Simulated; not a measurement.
Species: C₆H₁₃, net charge 0, doublet state. It need not be the lowest isomer of its formula. 
Structure (B3LYP-D3(BJ)/def2-TZVP minimum search):
```xyz
19

C      1.1944    -1.2398    -0.9769
C      0.5811    -0.5580     0.2497
C      1.5574     0.4936     0.8190
C     -0.7741     0.0419    -0.0039
C     -1.0212     0.8680    -1.2208
C     -1.6840     0.2391     1.1607
H      0.5076    -1.9702    -1.4084
H      1.4478    -0.5149    -1.7530
H      2.1149    -1.7591    -0.7030
H      0.4527    -1.3245     1.0230
H      1.1626     0.9513     1.7274
H      1.7361     1.2875     0.0901
H      2.5206     0.0382     1.0613
H     -0.5646     0.4444    -2.1164
H     -2.0915     0.9811    -1.4089
H     -0.6166     1.8882    -1.1135
H     -2.7325     0.2664     0.8516
H     -1.4925     1.1941     1.6777
H     -1.5663    -0.5512     1.9056
```
Charge 0, spin multiplicity 2.

Quantity: atomisation energy (electronic, to ground-state atoms); the coupled-cluster value holds the core correlation from cc-pwCVTZ, in kJ/mol. Cores are frozen in the correlated levels unless marked. UHF or UKS for open shells. Spin-orbit coupling is left out. Non-relativistic. Basis-set limits of correlation are two-point, X^-3; Hartree-Fock from the larger set. [CCSD(T)-MP2]/basis is that difference in the basis named.

Level to compare with: RI-MP2/CBS(cc-pVTZ,cc-pVQZ)+[CCSD(T)-MP2]/cc-pVTZ plus the core term, 7503.8 kJ/mol. It is a level with limits of its own, and the differences hold the functionals' basis error too.

Rank these functionals by how close they come to RI-MP2/CBS(cc-pVTZ,cc-pVQZ)+[CCSD(T)-MP2]/cc-pVTZ, closest first: SVWN5/def2-TZVPD; HSE06/def2-TZVPD; r2SCAN0/def2-TZVPD.

HSE06/def2-TZVPD (screened hybrid, 7513.7 kJ/mol, difference 9.9), r2SCAN0/def2-TZVPD (hybrid meta-GGA, 7440.8 kJ/mol, difference -63.0), SVWN5/def2-TZVPD (LDA, 8455.2 kJ/mol, difference 951.4)
